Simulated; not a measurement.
Reactions of C2H5NOSi (`CO[SiH]1C=N1`).

Isolated molecules relaxed with PBE0-D4/def2-TZVP; ΔE leaves out vibrations. CCSD(T)/CBS adds triple-zeta CCSD(T) − MP2 to the extrapolated MP2 energy (def2 sets, frozen cores). This one scheme is used for every species, atoms too. Functionals use def2-TZVPP. B3LYP here is the variant with VWN-RPA as its local correlation; programs differ in this. Open shells (•) are unrestricted, without spin–orbit coupling. Spin–orbit coupling would lower the free atoms: a little for C, O, Si. def2 core potentials past Kr. Bonds to Br, Zr are less sure, by a few kJ/mol each and by 10 to 20 or more in all where they break to atoms, as the def2 sets lack core-valence functions. Scalar relativity is left out up to krypton. One conformer a species, not always the lowest.

```json
{"reaction": "`CO[SiH]1C=N1` → `[SiH3]C1=NCO1`", "CCSD(T)/CBS(def2) (eV)": "1.23"}
{"reaction": "`CO[SiH]1C=N1` + `CC(=N)CBr` → `BrC[SiH]1C=N1` + `COC(C)=N`", "CCSD(T)/CBS(def2) (eV)": "?"}
{"reaction": "`CO[SiH]1C=N1` + H–F → `F[SiH]1C=N1` + CH₃OH", "CCSD(T)/CBS(def2) (eV)": "?"}
{"reaction": "`CO[SiH]1C=N1` → 2 C• + 5 H• + N• + O• + Si•", "CCSD(T)/CBS(def2) (eV)": "39.96"}
{"reaction": "`CO[SiH]1C=N1` → `CO[SiH2]C#N`", "CCSD(T)/CBS(def2) (eV)": "-1.40"}
{"reaction": "`CO[SiH]1C=N1` → `C1=NCO[SiH2]1`", "CCSD(T)/CBS(def2) (eV)": "-0.94"}
{"reaction": "`CO[SiH]1C=N1` + `[F][Zr]([F])([Br])[Br]` → `Br[SiH]1C=N1` + `C[O][Zr]([F])([F])[Br]`", "CCSD(T)/CBS(def2) (eV)": "0.09"}
{"reaction": "`CO[SiH]1C=N1` + NH₃ → `N[SiH]1C=N1` + CH₃OH", "CCSD(T)/CBS(def2) (eV)": "?"}
{"reaction": "`CO[SiH]1C=N1` + H₂O → `O[SiH]1C=N1` + CH₃OH", "CCSD(T)/CBS(def2) (eV)": "-0.02"}
{"reaction": "`CO[SiH]1C=N1` + `CC=N` → `N=C[SiH]1C=N1` + dimethyl ether", "CCSD(T)/CBS(def2) (eV)": "1.67"}
```

Fill in the missing values. (Estimate.)

Computed: `CO[SiH]1C=N1` + `CC(=N)CBr` → `BrC[SiH]1C=N1` + `COC(C)=N`: +0.73 eV; `CO[SiH]1C=N1` + H–F → `F[SiH]1C=N1` + CH₃OH: -0.35 eV; `CO[SiH]1C=N1` + NH₃ → `N[SiH]1C=N1` + CH₃OH: +0.37 eV.

Largest T1 diagnostic: 0.016, for `N=C[SiH]1C=N1`.

Wall times of runs on species here (2 to 12 atoms): PBE0-D4/def2-TZVPP single point (20 runs), 0.15 to 15 s each on 2 to 4 threads; PBE0-D4/def2-TZVP relaxation (20 runs), 0.76 to 87 s each on 2 to 4 threads, plus one NVIDIA H100 GPU for one of the runs; CCSD(T)/def2-TZVPP single point (20 runs), 0.25 s to 4 min each on 2 to 4 threads, plus one NVIDIA H100 GPU for one of the runs; PBE0-D4/def2-TZVP vibrational analysis (14 runs), 0.8 s to 3.4 min each on 2 to 4 threads, plus one NVIDIA H100 GPU for one of the runs. They ran on various AMD EPYC, Arm Neoverse and Intel Xeon processors (where recorded). Some hosts and some GPUs were shared, and the program was a development build.
